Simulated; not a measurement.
One change: `OC([SiH3])Br` becomes `CSC(O)[SiH3]`.

PBE0-D4/def2-TZVP geometries, multiplicity 1. Each molecule was computed in one conformer, which needn't be the lowest.

Scalar relativity is left out up to krypton.

```
                                          property  `OC([SiH3])Br`
               LUMO energy (B3LYP/def2-TZVPP) / eV           -0.78
size of the dipole moment (ωB97M-V/def2-TZVPP) / D            1.89
               HOMO–LUMO gap (PBE/def2-TZVPP) / eV            5.05
             LUMO energy (ωB97M-V/def2-TZVPP) / eV            1.38
    size of the dipole moment (PBE/def2-TZVPP) / D            1.88
                 LUMO energy (PBE/def2-TZVPP) / eV           -1.48
```

Question: What does the change do to each property? (Best estimate.)

Answer: the program gave:
| property | `CSC(O)[SiH3]` | shift |
| --- | --- | --- |
| LUMO energy (B3LYP/def2-TZVPP) / eV | 0.05 | 0.83 |
| size of the dipole moment (ωB97M-V/def2-TZVPP) / D | 2.10 | 0.21 |
| HOMO–LUMO gap (PBE/def2-TZVPP) / eV | 4.92 | -0.13 |
| LUMO energy (ωB97M-V/def2-TZVPP) / eV | 1.89 | 0.51 |
| size of the dipole moment (PBE/def2-TZVPP) / D | 2.06 | 0.18 |
| LUMO energy (PBE/def2-TZVPP) / eV | -0.55 | 0.93 |

With PBE0 the HOMO rises by 1.14 eV and the LUMO rises by 0.82 eV, so the gap narrows by about 0.32 eV. PBE moves the HOMO by 1.06 eV and ωB97M-V by 1.15 eV. Dipoles are sizes alone; their direction can turn.

B3LYP here is the variant with VWN-RPA as its local correlation; programs differ in this.

Spin–orbit coupling is left out; it splits and shifts lone-pair levels of the heavy atoms by tenths of an eV.

Positive LUMOs are unbound, so they and the gaps depend on the basis.

Wall times of runs on species here (9 to 13 atoms): PBE0-D4/def2-TZVPP single point (2 runs), 3 to 3.2 s each; B97M-V/def2-TZVPP single point, 9.5 s; wB97M-V/def2-TZVPP single point (2 runs), 11 to 12 s each; PBE0-D4/def2-TZVP relaxation (2 runs), 29 to 36 s each; PBE0-D4/def2-TZVP vibrational analysis, 2.1 min. They ran on 4 threads of Arm Neoverse V1 or Arm Neoverse V2. The hosts were shared with other jobs. The program was a development build.
